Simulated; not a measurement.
C2H7NSi2 can be A, `NC#C[SiH2][SiH3]`, or B, `[SiH3]C1=CN1[SiH3]`.

Isolated molecules relaxed with PBE0-D4/def2-TZVP; ΔE leaves out vibrations. CBS: MP2 limit from def2 TZ/QZ plus the TZ coupled-cluster correction, frozen cores. DFT in def2-TZVPP. B3LYP here is the variant with VWN-RPA as its local correlation; programs differ in this. One conformer a species, not always the lowest.

Question: Which is lower in electronic energy at CCSD(T)/CBS, and by how much? (Estimate.)

Answer: the program gave: A, by 36.7 kcal/mol.

Question: Give E(B) − E(A) in kcal/mol with B3LYP, HF/def2-TZVPP, PBE-D4, MP2/def2-TZVPP, PBE0-D4, CCSD(T)/def2-TZVPP, B3LYP-D4. (Best estimate.)

Answer: Computed: B3LYP 39.9, HF/def2-TZVPP 43.3, PBE-D4 38.1, MP2/def2-TZVPP 36.1, PBE0-D4 39.6, CCSD(T)/def2-TZVPP 37.0, B3LYP-D4 38.5. None reverses the order clearly.

Largest T1 diagnostic: 0.014.

From PBE to PBE0 (25 % exact exchange), in def2-TZVPP and without D4, E(B) − E(A) moves by +1.4 kcal/mol. In def2-TZVPP, CCSD(T) changes the Hartree–Fock value by −6.2 kcal/mol (the triples alone add −1.5 kcal/mol) and MP2 changes it by −7.2 kcal/mol.

Wall-clock times of runs on species here (12 atoms): PBE-D4/def2-TZVPP single point (2 runs), 2.7 to 2.9 s each; PBE0-D4/def2-TZVP vibrational analysis, 2.7 min. They ran on 4 threads of Arm Neoverse V1 or Arm Neoverse V2. The hosts were shared with other jobs. The program was a development build.
